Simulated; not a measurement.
Reactions of CH$_{5}$GaO$_{3}$, SMILES `C[O][Ga]([OH])[OH]`.

Calculated with an electronic-structure code (gas phase, PBE0-D4/def2-TZVP geometries, no zero-point term in ΔE). CCSD(T)/CBS is the MP2 limit (def2-TZVPP, def2-QZVPP) plus CCSD(T) − MP2 in def2-TZVPP, frozen cores. This one scheme is used for every species, atoms too. DFT in def2-TZVPP. B3LYP here is the variant with VWN-RPA as its local correlation; programs differ in this. Open shells (•) are unrestricted, without spin–orbit coupling. Spin–orbit coupling would lower the free atoms: a little for C, O; clearly for Ga. Bonds to Br, Ga, Se are less sure, by a few kJ/mol each and by 10 to 20 or more in all where they break to atoms, as the def2 sets lack core-valence functions. Scalar relativity is left out up to krypton. Each species was taken in one conformer, which may not be the lowest.

```json
{"reaction": "`C[O][Ga]([OH])[OH]` + `CCCC(C)C` → `CCCC(C)CC` + `[OH][Ga]([OH])[OH]`", "B3LYP-D4 (kJ/mol)": "-53", "B2PLYP (kJ/mol)": "-57", "CCSD(T)/CBS(def2) (kJ/mol)": "-63"}
{"reaction": "`C[O][Ga]([OH])[OH]` + H₂ → `C[O][GaH][OH]` + H₂O", "B3LYP-D4 (kJ/mol)": "28", "B2PLYP (kJ/mol)": "31", "CCSD(T)/CBS(def2) (kJ/mol)": "29"}
{"reaction": "`C[O][Ga]([OH])[OH]` + `C[SiH3]` → `C[O][Ga]([OH])[CH2][SiH3]` + H₂O", "B3LYP-D4 (kJ/mol)": "48", "B2PLYP (kJ/mol)": "56", "CCSD(T)/CBS(def2) (kJ/mol)": "41"}
{"reaction": "`C[O][Ga]([OH])[OH]` → `C[O][Ga][OH]`• + `[OH]`•", "B3LYP-D4 (kJ/mol)": "425", "B2PLYP (kJ/mol)": "440", "CCSD(T)/CBS(def2) (kJ/mol)": "467"}
{"reaction": "`C[O][Ga]([OH])[OH]` + NH₃ → `[NH2][Ga]([OH])[OH]` + CH₃OH", "B3LYP-D4 (kJ/mol)": "20", "B2PLYP (kJ/mol)": "19", "CCSD(T)/CBS(def2) (kJ/mol)": "15"}
{"reaction": "`C[O][Ga]([OH])[OH]` + H₂S → `[OH][Ga]([OH])[SH]` + CH₃OH", "B3LYP-D4 (kJ/mol)": "-38", "B2PLYP (kJ/mol)": "-36", "CCSD(T)/CBS(def2) (kJ/mol)": "-38"}
{"reaction": "`C[O][Ga]([OH])[OH]` + HCl → `C[O][Ga]([OH])[Cl]` + H₂O", "B3LYP-D4 (kJ/mol)": "-62", "B2PLYP (kJ/mol)": "-58", "CCSD(T)/CBS(def2) (kJ/mol)": "-61"}
{"reaction": "`C[O][Ga]([OH])[OH]` + H₂Se → `[OH][Ga]([OH])[SeH]` + CH₃OH", "B3LYP-D4 (kJ/mol)": "-51", "B2PLYP (kJ/mol)": "-49", "CCSD(T)/CBS(def2) (kJ/mol)": "-52"}
{"reaction": "`C[O][Ga]([OH])[OH]` + HBr → `C[O][Ga]([OH])[Br]` + H₂O", "B3LYP-D4 (kJ/mol)": "-73", "B2PLYP (kJ/mol)": "-70", "CCSD(T)/CBS(def2) (kJ/mol)": "-75"}
{"reaction": "`C[O][Ga]([OH])[OH]` → C• + Ga• + 5 H• + 3 O•", "B3LYP-D4 (kJ/mol)": "3629", "B2PLYP (kJ/mol)": "3624", "CCSD(T)/CBS(def2) (kJ/mol)": "3691"}
```

Largest T1 diagnostic: 0.017, for `C[O][Ga][OH]`•.

Wall times of runs on species here (2 to 23 atoms): PBE0-D4/def2-TZVPP single point (22 runs), 0.05 to 12 s each on 2 to 4 threads, plus one NVIDIA H100 GPU for 3 of the runs; CCSD(T)/def2-TZVPP single point (22 runs), 0.1 to 43 s each on 2 to 4 threads, plus one NVIDIA H100 GPU for 11 of the runs; CCSD(T)/def2-QZVPP single point (12 runs), 0.15 to 87 s each on 2 threads, plus one NVIDIA H100 GPU for 3 of the runs; PBE0-D4/def2-TZVP relaxation (22 runs), 0.15 to 40 s each on 2 to 4 threads, plus one NVIDIA H100 GPU for 8 of the runs. They ran on AMD EPYC 7R13 or Arm Neoverse V2 (where recorded). Some hosts and some GPUs were shared with other jobs. The program was a development build.
